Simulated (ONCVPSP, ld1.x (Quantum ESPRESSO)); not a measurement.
Pseudopotentials across the periodic table

Generated with ld1.x 7.5 (TM, RRKJ, ultrasoft, PAW), atompaw 4.2 or ONCVPSP 4.0.1. The cutoff is in Ry: for ld1.x and atompaw files where the sum of valence levels is converged to 10 mRy in a Bessel basis, for ONCV files where the hardest occupied wave has 1 mHa per electron of residual kinetic energy. The error is the largest all-electron minus pseudo excitation energy over each file’s own four to seven test configurations (ionisations up to +4, promotions, holes and added fractions of an electron), all of which were solved. The labels leave out finer settings (local radius, basis sizes, second energies), which also bear on the numbers. Spin-polarised tests are not counted. The rows are a selection from randomly drawn settings: files with unsolved tests, undetermined cutoffs or missed reference levels are left out.

A true bound ghost makes a file unfit for plane-wave use even where its test errors are small: the radial tests pick states by their node count and pass the ghost by.

```tsv
element	potential	cutoff (Ry)	largest error (meV)	bound ghosts
Co	ONCV, PBE, scalar-relativistic, rc 1.20/0.75/1.40 (spd), local smoothed, core correction yes, reference 3s2 3p6 3d8 4s1, qcut 11.2/13.3/11.5, projectors 3/1/2	141	+17	none
Ag	ONCV, PBE, scalar-relativistic, rc 1.55/1.00/1.30 (spd), local smoothed, core correction yes, reference 4s2 4p6 4d10 5s1, qcut 6.4/7/6.9, projectors 3/2/2	354	-8.2	none
Te	ONCV, PW91, fully relativistic, rc 1.40/1.40/0.90 (spd), local smoothed, core correction yes, reference 4s2 4p6 4d10 5s2 5p4, qcut 11.1/8.6/11.7, projectors 2/2/2	111	+0.6	s
Te	ultrasoft, PBE, scalar-relativistic, rc 1.70/2.35/1.75 (spd), local smoothed, core correction yes, reference 4d10 5s2 5p4	45	-110	s
Re	ONCV, LDA (Perdew-Wang 92), scalar-relativistic, rc 2.55/2.20/1.60 (spd), local smoothed, core correction yes, reference 5p6 5d5 6s1.75 6p0.25, qcut 2.5/6.3/5.8, projectors 2/2/1	30	-26	s
Pb	ONCV, PBE, scalar-relativistic, rc 1.55/1.90/1.30 (spd), local smoothed, core correction no, reference 5s2 5p6 5d10 6s2 6p1, qcut 9.2/5.6/8.2, projectors 2/2/2	57	-23	none
Th	ONCV, LDA (Perdew-Zunger), fully relativistic, rc 2.95/1.95/2.95/2.65 (spdf), local smoothed, core correction yes, reference 6s2 6p6 6d3 7s1, qcut 5.4/3.8/3.7/4.9, projectors 2/2/2/2	50	-139	none
Th	ONCV, PBEsol, scalar-relativistic, rc 2.35/2.65/1.35/2.55 (spdf), local smoothed, core correction yes, reference 5d10 6s2 6p6 6d2 7s1 7p1, qcut 5.7/5.6/11.5/4.3, projectors 2/2/2/2	83	-6.0	s, p, f
```

(1) Fill in the row for At: ONCV, PBE, scalar-relativistic, rc 1.50/1.40/1.25 (spd), local smoothed, core correction yes, reference 5s2 5p6 5d10 6s2 6p4, qcut 6.2/9.4/8.9, projectors 2/2/2.

Answers

(1) cutoff 58 Ry, largest error -47 meV, bound ghosts: none.

Cost: 9 timed runs behind this needed 3.2 to 7.5 s of wall time each (median 5.8 s), on one thread (processor not recorded).
